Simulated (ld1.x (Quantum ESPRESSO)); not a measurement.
# PBEsol ultrasoft dataset for Mo (Z = 42), scalar-relativistic all-electron reference.

Mo (Z = 42), ultrasoft, made with ld1.x (Quantum ESPRESSO) 7.5 (PBEsol, scalar-relativistic). Core [Ar] 3d10 4s2, reference 4p6 4d4.5 5s0 5p0 (charge +1.5). Waves: 5s (bound, empty): rcut 2.25, rcutus 2.50 bohr; 5s channel at 0.2 Ry: rcut 2.25, rcutus 2.50 bohr; 4p (bound): rcut 1.60, rcutus 1.85 bohr; 5p (bound, empty): rcut 1.60, rcutus 1.85 bohr; 4d (bound): rcut 1.90, rcutus 2.15 bohr; 4d channel at 1.25 Ry: rcut 1.90, rcutus 2.15 bohr. Local part: all-electron potential smoothed inside 1.55 bohr (lloc = -1). Core correction: Bessel-smoothed model core inside 1.70 bohr. Augmentation charge: built from norm-conserving waves at rcut, not smoothed further.

Calculated quality:

- Configuration tests: test run stopped at test 1 of 7 (negative rho)
- Lowest eigenvalue of the overlap operator: -8.56 (d channel); it is negative, so in a basis up to 400 Ry S is not positive definite and the file is unfit for use

A Bessel basis up to 400 Ry misses an occupied level by 0.81 Ry, so cutoffs and ghosts were not judged. Its overlap operator is not positive definite in a basis up to 400 Ry (lowest eigenvalue d -8.56), so the file is unfit for use: the generalised eigenproblem breaks down once the basis is large enough, and its test numbers describe a broken file.

Generation and tests took about 1.1 s on one core of a shared server CPU.
